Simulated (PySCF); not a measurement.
## Atomic charges against the basis set

Species: C4H5BCl2.
Bonds: C1–C2, C2–C3, C3–C4 (triple), C4–B5, B5–Cl6, B5–Cl7. Hydrogens: H8, H9, H10 on C1; H11, H12 on C2.

PBE0 throughout (PySCF), one geometry, spherical d and f functions. Geometry: PBE0-D3(BJ)/def2-SVP; no solvent, vibrations or thermal averaging. Atoms taken as equivalent share a column and are averaged. The first 7 of 8 kinds of atom are listed.

Mulliken charges (e):

```
        basis  functions      C1      C2      C3      C4      B5  Cl6/Cl7  H8/H9/H10
       STO-3G         48  -0.226  -0.159  +0.008  -0.131  +0.308   -0.150     +0.091
        6-31G         81  -0.483  -0.397  +0.200  -0.240  -0.065   -0.004     +0.184
     pcSseg-0         81  -0.629  -0.477  -0.088  -0.274  +0.493   -0.174     +0.248
       6-31G*        116  -0.523  -0.472  +0.267  -0.172  +0.019   -0.071     +0.193
      cc-pVDZ        131  -0.082  -0.100  +0.059  -0.189  +0.123   -0.079     +0.059
     def2-SVP        131  -0.092  -0.015  +0.226  -0.358  +0.020   -0.060     +0.061
     pcSseg-1        158  -0.284  -0.246  -0.055  -0.267  +0.488   -0.178     +0.130
  aug-cc-pVDZ        214  +0.385  +0.198  -0.340  +0.609  +0.050   -0.231     -0.108
6-311+G(2d,p)        235  -0.510  -0.443  +0.280  -0.412  +0.567   -0.151     +0.158
    def2-TZVP        259  -0.347  -0.326  -0.046  +0.068  +0.162   -0.105     +0.133
      cc-pVTZ        288  -0.278  -0.178  +0.220  -0.300  +0.121   -0.077     +0.108
     IGLO-III        313  -0.333  -0.221  +0.004  -0.078  +0.156   -0.093     +0.126
```

IAO charges (e):

| basis | functions | C1 | C2 | C3 | C4 | B5 | Cl6/Cl7 | H8/H9/H10 |
| --- | --- | --- | --- | --- | --- | --- | --- | --- |
| STO-3G | 48 | -0.386 | -0.279 | +0.052 | -0.167 | +0.050 | -0.013 | +0.143 |
| 6-31G | 81 | -0.425 | -0.281 | +0.057 | -0.194 | +0.099 | -0.039 | +0.155 |
| pcSseg-0 | 81 | -0.418 | -0.287 | +0.055 | -0.190 | +0.098 | -0.039 | +0.153 |
| 6-31G* | 116 | -0.406 | -0.269 | +0.054 | -0.202 | +0.135 | -0.050 | +0.149 |
| cc-pVDZ | 131 | -0.405 | -0.268 | +0.048 | -0.200 | +0.138 | -0.050 | +0.148 |
| def2-SVP | 131 | -0.395 | -0.265 | +0.048 | -0.199 | +0.130 | -0.044 | +0.144 |
| pcSseg-1 | 158 | -0.404 | -0.268 | +0.049 | -0.203 | +0.130 | -0.046 | +0.148 |
| aug-cc-pVDZ | 214 | -0.416 | -0.272 | +0.049 | -0.204 | +0.143 | -0.052 | +0.151 |
| 6-311+G(2d,p) | 235 | -0.418 | -0.275 | +0.049 | -0.204 | +0.137 | -0.049 | +0.152 |
| def2-TZVP | 259 | -0.418 | -0.274 | +0.048 | -0.204 | +0.141 | -0.050 | +0.152 |
| cc-pVTZ | 288 | -0.419 | -0.274 | +0.049 | -0.204 | +0.144 | -0.052 | +0.152 |
| IGLO-III | 313 | -0.419 | -0.275 | +0.047 | -0.204 | +0.134 | -0.046 | +0.152 |

Hirshfeld charges (e):

```tsv
basis	functions	C1	C2	C3	C4	B5	Cl6/Cl7	H8/H9/H10
STO-3G	48	-0.030	+0.029	-0.009	-0.140	+0.296	-0.144	+0.022
6-31G	81	-0.089	-0.022	+0.009	-0.156	+0.158	-0.075	+0.043
pcSseg-0	81	-0.091	-0.022	+0.013	-0.166	+0.141	-0.060	+0.043
6-31G*	116	-0.090	-0.025	+0.005	-0.150	+0.172	-0.082	+0.043
cc-pVDZ	131	-0.099	-0.035	+0.009	-0.157	+0.150	-0.064	+0.045
def2-SVP	131	-0.103	-0.038	+0.010	-0.164	+0.141	-0.054	+0.046
pcSseg-1	158	-0.104	-0.041	+0.013	-0.160	+0.160	-0.068	+0.047
aug-cc-pVDZ	214	-0.112	-0.051	+0.007	-0.162	+0.155	-0.061	+0.051
6-311+G(2d,p)	235	-0.103	-0.047	+0.005	-0.163	+0.148	-0.059	+0.049
def2-TZVP	259	-0.107	-0.047	+0.007	-0.161	+0.153	-0.062	+0.049
cc-pVTZ	288	-0.108	-0.046	+0.010	-0.159	+0.153	-0.064	+0.049
IGLO-III	313	-0.111	-0.051	+0.005	-0.167	+0.144	-0.052	+0.051
```

Q: Which scheme is steadiest as the basis changes?

A: Largest range over the bases for any column: IAO 0.09 e, Hirshfeld 0.16 e, Mulliken 1.02 e. IAO charges move least and Mulliken charges most, counted in e. Without the minimal STO-3G basis the ranges are IAO 0.05, Hirshfeld 0.03, Mulliken 1.02 e.

Q: How much do the charges still move between the two largest bases, cc-pVTZ and IGLO-III?

A: At most, over all atoms: Mulliken 0.222 e, IAO 0.010 e, Hirshfeld 0.012 e.

Q: What do the same runs give for the total energy, the frontier levels and the dipole moment?

A: 
```json
{"basis": "STO-3G", "energy (Eh)": "-1088.0458", "HOMO (eV)": "-6.51", "LUMO (eV)": "0.06", "μ (D)": "3.60"}
{"basis": "6-31G", "energy (Eh)": "-1100.0836", "HOMO (eV)": "-8.01", "LUMO (eV)": "-1.97", "μ (D)": "3.87"}
{"basis": "pcSseg-0", "energy (Eh)": "-1098.7578", "HOMO (eV)": "-8.33", "LUMO (eV)": "-2.14", "μ (D)": "3.87"}
{"basis": "6-31G*", "energy (Eh)": "-1100.1569", "HOMO (eV)": "-7.82", "LUMO (eV)": "-1.85", "μ (D)": "3.49"}
{"basis": "cc-pVDZ", "energy (Eh)": "-1100.2197", "HOMO (eV)": "-7.88", "LUMO (eV)": "-1.84", "μ (D)": "3.26"}
{"basis": "def2-SVP", "energy (Eh)": "-1099.7839", "HOMO (eV)": "-7.90", "LUMO (eV)": "-1.79", "μ (D)": "3.10"}
{"basis": "pcSseg-1", "energy (Eh)": "-1100.1361", "HOMO (eV)": "-8.07", "LUMO (eV)": "-2.04", "μ (D)": "3.43"}
{"basis": "aug-cc-pVDZ", "energy (Eh)": "-1100.2308", "HOMO (eV)": "-7.99", "LUMO (eV)": "-2.02", "μ (D)": "3.38"}
{"basis": "6-311+G(2d,p)", "energy (Eh)": "-1100.2720", "HOMO (eV)": "-7.99", "LUMO (eV)": "-2.03", "μ (D)": "3.30"}
{"basis": "def2-TZVP", "energy (Eh)": "-1100.2876", "HOMO (eV)": "-7.96", "LUMO (eV)": "-1.97", "μ (D)": "3.26"}
{"basis": "cc-pVTZ", "energy (Eh)": "-1100.2980", "HOMO (eV)": "-7.96", "LUMO (eV)": "-1.95", "μ (D)": "3.28"}
{"basis": "IGLO-III", "energy (Eh)": "-1100.2836", "HOMO (eV)": "-7.95", "LUMO (eV)": "-1.97", "μ (D)": "3.22"}
```

The dipole is fixed by the density alone, so its range of 0.77 D shows that the density itself changes with the basis, not only its division among atoms.

Time and hardware: 12 timed runs behind this (inputs of 12 atoms) needed 6.2 to 71 s of wall time each (median 25 s), on one thread of Arm Neoverse N1. Of these: PBE0/STO-3G NMR shielding, 6.2 s; PBE0/6-31G NMR shielding, 12 s; PBE0/def2-SVP NMR shielding, 18 s; PBE0/aug-cc-pVDZ NMR shielding, 43 s; PBE0/def2-TZVP NMR shielding, 56 s; PBE0/IGLO-III NMR shielding, 71 s. The times give a sense of scale, and aren't a controlled comparison. The hosts were shared, so the times are rough.
